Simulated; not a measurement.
Reactions of `B[NH][AlH][O]C`.

Program: an electronic-structure code. Geometries: PBE0-D4/def2-TZVP. ΔE: electronic, gas phase. CBS: MP2 limit from def2 TZ/QZ plus the TZ coupled-cluster correction, frozen cores. This one scheme is used for every species. For Se outer-core shells are correlated without core-valence functions, which leaves a few kJ/mol of doubt a bond. Scalar relativity is left out up to krypton. One conformer a species, not always the lowest. Close contacts that the SMILES don't draw, and that count in the energies: Se···B 2.25 Å in `B[SiH](F)[SeH]`.

(1) Order these by ΔE at CCSD(T)/CBS, lowest first. (Best estimate.)
A. `B[NH][AlH][O]C` + `F[SiH2][SeH]` → `B[SiH](F)[SeH]` + `C[O][AlH][NH2]`
B. `B[NH][AlH][O]C` + BH₃ → `[BH2][AlH][O]C` + `BN`
C. `B[NH][AlH][O]C` + `[NH2][AlH2]` → `B[NH][AlH2]` + `C[O][AlH][NH2]`
D. `B[NH][AlH][O]C` + `C=CCN[SiH3]` → `BN([SiH3])CC=C` + `C[O][AlH][NH2]`
E. `B[NH][AlH][O]C` + H₂S → `C[O][AlH][SH]` + `BN`
F. `B[NH][AlH][O]C` + `OB(S)Cl` → `BSB(O)Cl` + `C[O][AlH][NH2]`

Largest T1 diagnostic: 0.014, for `BSB(O)Cl`.

Results:

(1) E (-44.5 kJ/mol), D (-22.8 kJ/mol), C (-2.2 kJ/mol), F (+49.3 kJ/mol), B (+102.7 kJ/mol), A (+133.2 kJ/mol).

Wall-clock times of runs on species here (3 to 16 atoms): PBE0-D4/def2-TZVP relaxation (15 runs), 0.6 to 83 s each; PBE0-D4/def2-TZVP vibrational analysis (12 runs), 2.9 s to 4.2 min each. They ran on 2 to 4 threads of various AMD EPYC, Arm Neoverse and Intel Xeon processors (where recorded). Some hosts were shared, so the times are rough. The program was a development build.
